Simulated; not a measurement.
Consider the ligand exchange at the Si–O bond: `CS[Si]O` + silanol → `CS[Si]O[SiH3]` + H₂O.

Computed with an electronic-structure code on PBE0-D4/def2-TZVP structures; ΔE is electronic, products minus reactants. CCSD(T)/CBS adds triple-zeta CCSD(T) − MP2 to the extrapolated MP2 energy (def2 sets, frozen cores). This one scheme is used for every species. DFT in def2-TZVPP. One conformer a species, not always the lowest.

```json
{"level": "B2PLYP", "ΔE (eV)": "-0.05"}
{"level": "PBE0", "ΔE (eV)": "-0.01"}
{"level": "HF/CBS(def2)", "ΔE (eV)": "-0.06"}
{"level": "MP2/CBS(def2)", "ΔE (eV)": "-0.10"}
```

Question: What does CCSD(T)/CBS give? (Best estimate.)

Answer: Computed: -0.11 eV. The listed levels differ from it by 0.06, 0.10, 0.05, 0.01 eV.

Largest T1 diagnostic among the species: 0.014.

In def2-TZVPP, CCSD(T) changes the Hartree–Fock value by −0.05 eV (the triples alone add −0.01 eV) and MP2 changes it by −0.04 eV. The D4 term adds −0.09 eV with B3LYP and −0.06 eV with PBE0; it sums over pairs of atoms, weighted by their polarisabilities, and B3LYP, whose exchange is more repulsive, gets the larger term.

B3LYP here is the variant with VWN-RPA as its local correlation; programs differ in this.

CCSD(T)/CBS has its own doubt, a few kJ/mol and more with outer-core shells, so smaller differences from it don't rank the levels.

Wall times of runs on species here (3 to 11 atoms): PBE0-D4/def2-TZVPP single point (4 runs), 0.2 to 2.9 s each; PBE0-D4/def2-TZVP relaxation (4 runs), 0.8 to 48 s each. They ran on 2 to 4 threads of AMD EPYC 7R13 or Intel Xeon Platinum 8488C (where recorded). Some hosts were shared, and the program was a development build.
